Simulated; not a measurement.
**Two structures, one formula**

The two ends of one reaction step of CH8BNO, closed shell (PBE0-D4/def2-TZVP).

A:

B1  (-1.423, -1.200, 0.869)
O2  (1.199, 0.969, 0.226)
C3  (0.850, 1.493, -1.040)
H4  (-2.320, -1.968, 1.069)
H5  (-1.584, -0.014, 0.985)
H6  (0.501, 1.194, 0.847)
N7  (-0.178, -1.667, 0.497)
H8  (1.645, 1.216, -1.732)
H9  (-0.095, 1.078, -1.410)
H10  (0.775, 2.586, -1.022)
H11  (0.032, -2.644, 0.385)
H12  (0.599, -1.042, 0.326)
(Å)

B:

```csv
atom,x (Å),y (Å),z (Å)
B1,-0.3681,-0.0108,0.9006
O2,0.6566,0.8377,0.3874
C3,0.4446,1.4332,-0.8553
H4,-0.2540,-0.2106,2.0927
H5,-1.5046,0.2475,0.5353
H6,0.8590,-1.8233,0.4659
N7,-0.0896,-1.5386,0.2419
H8,-0.5276,1.9414,-0.9038
H9,1.2326,2.1694,-1.0372
H10,0.4792,0.7100,-1.6892
H11,-0.7356,-2.2182,0.6299
H12,-0.1924,-1.5379,-0.7679
```

Computed with an electronic-structure code (basis: def2-TZVPP); correlated methods freeze the cores. B3LYP uses VWN-RPA correlation.

Problem. Which structure is lower at CCSD(T), and by how much? (An estimate is asked for; the value comes from the calculation.)

Solution. By the calculation: B, by 8.33 kcal/mol (electronic energy, against the other). By their contacts, A is a complex of BNH₄ ([BH2][NH2]) + CH₄O ([CH3][OH]) and B is CH₈BNO ([CH3][O][BH2][NH3]).

All methods give the same order:

| method | E(B) − E(A) (kcal/mol) |
| --- | --- |
| SPW92 | -14.37 |
| PBE-D4 | -8.56 |
| BLYP-D4 | -5.45 |
| r2SCAN-D4 | -9.25 |
| B97M-V | -8.73 |
| PBE0-D4 | -9.44 |
| B3LYP-D4 | -6.38 |
| r2SCAN0-D4 | -9.79 |
| BHLYP-D4 | -7.16 |
| CAM-B3LYP-D4 | -7.35 |
| wB97X-V | -8.35 |
| wB97M-V | -7.90 |
| B2PLYP | -6.62 |
| PBE-QIDH | -10.13 |
| RPA on PBE | -7.32 |
| HF | -3.28 |
| MP2 | -9.16 |
| CCSD | -7.80 |
| CCSD(T) | -8.33 |

The T1 diagnostic stays at or below 0.012.

Labels in which every atom is bracketed show which atoms are joined, not bond orders.

For scale, one of the runs: CCSD(T)/def2-TZVPP, 236 basis functions, launched by `dft run in.yaml --threads 4 --pin off --events-out ev --progress --plain --max-ram 9574MiB`. Hardware: 4 CPU threads of an Arm Neoverse V1, shared host. Wall time 82 s; peak host memory 4.6 GiB.
